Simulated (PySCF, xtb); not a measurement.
1-fluorosilolane (C₄H₉FSi), SMILES F[SiH]1CCCC1. One conformer was computed; it need not be the lowest.

Harmonic wavenumbers (cm⁻¹) from GFN2-xTB (xtb) at its own minimum, in rising order: 88, 172, 227, 263, 400, 503, 574, 636, 693, 726, 739, 797, 837, 896, 926, 961, 1027, 1055, 1105, 1127, 1201, 1214, 1272, 1281, 1324, 1337, 1475, 1480, 1497, 1506, 2346, 2962, 2968, 2980, 2982, 2987, 2992, 3012, 3016.

What does PBE-D3(BJ)/def2-SVP (PySCF) give at its own minimum? (An estimate is asked for; the answer gives what the named calculation found.)

76, 206, 255, 276, 414, 480, 587, 649, 676, 715, 768, 812, 850, 862, 885, 901, 937, 1013, 1022, 1063, 1131, 1168, 1228, 1229, 1280, 1299, 1364, 1369, 1413, 1423, 2169, 2962, 2966, 2977, 2983, 3019, 3025, 3056, 3057. Paired by order, the mean absolute difference is 43 cm⁻¹ and the zero-point energies are 76.6 and 75.1 kcal/mol.
